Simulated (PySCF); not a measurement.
A survey of ³³S NMR shifts

How the numbers were obtained: σ from GIAO-PBE0/pcSseg-1, coordinates at the GFN2-xTB level, in PySCF 2.14.0 with density-fitted response routines (no relativistic terms, a single conformation, fast rotation and ring inversion assumed for equivalent nuclei, no solvent model).

Shieldings were converted by a linear fit to measured shifts: ³³S (scatter 33.3 ppm rms vs sulfate, solution or neat liquid). Occasional misses reach two or three times the rms, and more in compound classes unlike the fitted ones.

(1) Give the ³³S shifts of `C=C(S[SiH2]C[SiH3])C(=O)O`, `CO[SiH2]CC(=C=O)S[SiH3]`, `C#C[SiH2][C@H]([SiH3])S(C)(=O)=O`, `C[C@@H]1CC(=O)O[Si@@H]1S[SiH3]`, `CS[Si@@H]1[C@@H](C=O)[C@@H]1O[SiH3]`.

(2) Order these by ³³S shift, lowest first.
A. C[S@](=O)CO[SiH2]C#C[SiH3]
B. CC#CCS[Si@@H](Cl)CC
C. CS[Si@@H]1CC[Si@H](C=O)O1
D. C=C[Si@](O)(C=O)[SiH2]SC
E. C[C@@H]1CC(=O)O[Si@H]1S[SiH3]

Results:

(1) 
```json
{"compound": "C=C(S[SiH2]C[SiH3])C(=O)O", "environment": "sulfur bonded to C, Si", "δ (ppm)": "-345"}
{"compound": "CO[SiH2]CC(=C=O)S[SiH3]", "environment": "sulfur bonded to C, Si", "δ (ppm)": "-408"}
{"compound": "C#C[SiH2][C@H]([SiH3])S(C)(=O)=O", "environment": "sulfone sulfur", "δ (ppm)": "-27"}
{"compound": "C[C@@H]1CC(=O)O[Si@@H]1S[SiH3]", "environment": "sulfur bonded to 2 Si", "δ (ppm)": "-599"}
{"compound": "CS[Si@@H]1[C@@H](C=O)[C@@H]1O[SiH3]", "environment": "sulfur bonded to C, Si", "δ (ppm)": "-514"}
```

(2) E (-595 ppm, sulfur bonded to 2 Si), D (-533 ppm, sulfur bonded to C, Si), C (-454 ppm, sulfur bonded to C, Si), B (-371 ppm, sulfur bonded to C, Si), A (-20 ppm, sulfoxide sulfur).

Timing: 10 timed runs behind this (PBE0/pcSseg-1 NMR shielding; inputs of 19 to 20 atoms) took 58 s to 1.9 min of wall time each (median 1.7 min), on one thread of Arm Neoverse N1 or Arm Neoverse V1. The hosts were shared with other jobs, which can slow a run.
